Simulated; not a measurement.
A set of 12 reactions (redistribution), with CCSD(T)/CBS values in kJ/mol:

```tsv
reaction	ΔE
`C[Si](O)(S)BF` + `C[NH][AlH2]` → `CNBF` + `C[Si](O)([AlH2])S`	-78.5
`C[NH][Al]([CH3])[F]` + `CO[SiH](S)Cl` → `C[O][Al]([CH3])[F]` + `CN[SiH](S)Cl`	-11.8
`[CH3][Zr]([OH])([I])[I]` + `C[O][Sn]([F])([F])[F]` → `C[O][Zr]([CH3])([I])[I]` + `[OH][Sn]([F])([F])[F]`	-19.4
`CB(Cl)Br` + `[F][Sn]([F])([Cl])[Cl]` → `CB(Cl)Cl` + `[F][Sn]([F])([Cl])[Br]`	-25.2
`C[NH][Al]([CH3])[F]` + `C#[C][SnH]([CH3])[Cl]` → `C[NH][Al]([F])[Cl]` + `C#[C][SnH]([CH3])[CH3]`	-48.2
`C[O][Cd][Cl]` + `[OH][Ge]([F])([Cl])[Cl]` → `[F][Cd][Cl]` + `C[O][Ge]([OH])([Cl])[Cl]`	-23.5
`[SiH3][NH][AlH][SiH2]Cl` + `C=C[SiH](F)Br` → `C=[CH][AlH][SiH2]Cl` + `F[SiH](Br)N[SiH3]`	28.6
`C#[C][In]([F])[Cl]` + `[SiH3][N]([SiH3])[GaH2]` → `[F][In]([Cl])[N]([SiH3])[SiH3]` + `C#[C][GaH2]`	19.8
`C[BH][GeH2][SiH3]` + `CN[SiH](C)F` → `C[SiH](F)N[SiH3]` + `C[BH][GeH2][CH3]`	-94.8
`C[BH][GeH2][SiH3]` + `N#C[SiH](F)F` → `[BH2][GeH2][SiH3]` + `C[Si](F)(F)C#N`	-10.7
`F[SiH]1CO1` + `O[SiH](Cl)[Si](O)(Cl)Cl` → `F[Si]1(Cl)CO1` + `O[Si@@H](Cl)[Si@@H](O)Cl`	13.7
`F[SiH2][SiH2]S` + `O[Si@H](Cl)[Si@@H](O)F` → `O[SiH](F)[SiH2]S` + `O[SiH](F)[SiH2]Cl`	-16.2
```

Program: an electronic-structure code. Geometries: PBE0-D4/def2-TZVP. ΔE: electronic, gas phase. CBS: MP2 limit from def2 TZ/QZ plus the TZ coupled-cluster correction, frozen cores. This one scheme is used for every species. DFT in def2-TZVPP. B3LYP here is the variant with VWN-RPA as its local correlation; programs differ in this. def2 core potentials past Kr. For Br, Cd, Ga, Ge, I, In, Sn, Zr outer-core shells are correlated without core-valence functions, which leaves a few kJ/mol of doubt a bond. Scalar relativity is left out up to krypton. One conformer a species, not always the lowest. Close contacts that the SMILES don't draw, and that count in the energies: S···Al 2.50 Å in `C[Si](O)([AlH2])S`.

**Question.** Give the mean, mean absolute and largest difference (level minus CCSD(T)/CBS, kJ/mol) for: PBE-D4, PBE0-D4, ωB97M-V, B2PLYP, PBE, r2SCAN, PBE0, B3LYP, HF/def2-TZVPP, CCSD(T)/def2-TZVPP, HF/def2-QZVPP, SCS-MP2/def2-QZVPP, MP2/CBS(def2), CCSD/CBS(def2). (An estimate is asked.)

**Answer.** Computed: 
```
             level  mean  mean absolute  largest
            PBE-D4   2.5            6.5     22.5
           PBE0-D4   1.0            4.9    -17.0
           ωB97M-V   0.5            2.3      5.8
            B2PLYP   1.2            2.5      8.9
               PBE   2.6            6.6     23.0
            r2SCAN   0.9            3.7    -12.4
              PBE0   1.1            5.3    -16.4
             B3LYP   2.1            3.8      9.5
     HF/def2-TZVPP   0.1            5.1     19.0
CCSD(T)/def2-TZVPP   0.5            2.2      7.3
     HF/def2-QZVPP   0.1            5.4     20.4
SCS-MP2/def2-QZVPP   0.3            2.6     -8.7
     MP2/CBS(def2)  -0.6            2.0     -8.0
    CCSD/CBS(def2)   0.0            1.0      4.1
```

The largest T1 diagnostic in the set is 0.016, for `C[O][Cd][Cl]` (customary mark 0.02).

CCSD(T)/CBS is a level of theory with its own doubt, and the functionals carry their triple-zeta basis error, so these figures describe this set and don't rank the functionals.

Wall-clock times of runs on species here (3 to 13 atoms): PBE-D4/def2-TZVPP single point (46 runs), 0.85 to 15 s each on 2 to 4 threads, plus one NVIDIA H100 GPU for 8 of the runs; B97M-V/def2-TZVPP single point (34 runs), 2.1 to 16 s each on 2 to 4 threads, plus one NVIDIA H100 GPU for 3 of the runs; wB97M-V/def2-TZVPP single point (46 runs), 3.1 to 22 s each on 2 to 4 threads, plus one NVIDIA H100 GPU for 8 of the runs; CCSD(T)/def2-QZVPP single point (3 runs), 10 s to 2.7 min each on one NVIDIA H100 GPU, with 2 threads; PBE0-D4/def2-TZVP relaxation (46 runs), 4.6 s to 4.6 min each on 2 to 4 threads, plus one NVIDIA H100 GPU for 10 of the runs; PBE0-D4/def2-TZVP vibrational analysis (33 runs), 25 s to 4 min each on 2 to 4 threads, plus one NVIDIA H100 GPU for 4 of the runs. They ran on various AMD EPYC, Arm Neoverse and Intel Xeon processors (where recorded). Some hosts and some GPUs were shared, and the program was a development build.
